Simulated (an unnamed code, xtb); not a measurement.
**A geometry optimisation of C4H9AlO with r2SCAN-D4/def2-SVP**

The starting geometry of this gas-phase singlet was built from a drawn formula by distance geometry and a force field; its bonds are those of `C=C[C@@H](O)[AlH][CH3]`.

```
atom    x (Å)    y (Å)    z (Å)
   C  -1.6640   2.3408  -1.3559
   C  -0.5564   1.7965  -0.6748
   C  -0.2007   0.3902  -0.9528
   C   0.7795  -0.1664   2.3275
  Al   1.2002  -0.1781   0.3900
   O   0.3621   0.3402  -2.2705
   H  -2.1869   1.8090  -2.0938
   H  -1.9533   3.3793  -1.1501
   H  -0.1089   2.4279   0.0810
   H  -1.0795  -0.2598  -0.9048
   H   0.3688  -0.5984  -2.4989
   H   2.6283  -0.6692  -0.1315
   H   0.4991   0.8477   2.6340
   H   1.6301  -0.4855   2.8970
   H  -0.0999  -0.8455   2.5004
```

Task: Predict what becomes of its bonds when it is optimised with r2SCAN-D4/def2-SVP.

Result: A new bond forms, giving a structure given below by its coordinates. Contacts that close: Al5–O6 (2.84 → 1.95 Å).

The energy falls by 1.16 eV over 29 steps:

| step | E − E(last) (eV) |
| --- | --- |
| 1 | 1.156 |
| 4 | 0.794 |
| 7 | 0.704 |
| 10 | 0.575 |
| 13 | 0.388 |
| 17 | 0.080 |
| 20 | 0.018 |
| 23 | 0.002 |
| 26 | 0.000 |
| 29 | 0.000 |

Final geometry (Å):

```
atom    x (Å)    y (Å)    z (Å)
   C  -2.0577   2.2229  -1.2887
   C  -0.8892   1.8034  -0.7751
   C  -0.3212   0.4666  -0.9659
   C   1.1353  -0.0028   2.1133
  Al   0.6438  -0.6732   0.3459
   O   1.2131   0.5357  -1.0762
   H  -2.6424   1.5924  -1.9683
   H  -2.4831   3.1927  -1.0171
   H  -0.3346   2.4609  -0.0912
   H  -0.7103  -0.0603  -1.8514
   H   1.5244   0.3808  -1.9798
   H   0.8411  -2.1841  -0.1200
   H   1.0984   1.0980   2.1704
   H   2.1507  -0.3164   2.4113
   H   0.4503  -0.3878   2.8896
```

From the same start GFN2-xTB reaches the same bonding as this run.

The end wasn't checked by frequencies. Run with the unnamed code, 110 s on 2 threads of Arm Neoverse V1, with other jobs on the host.
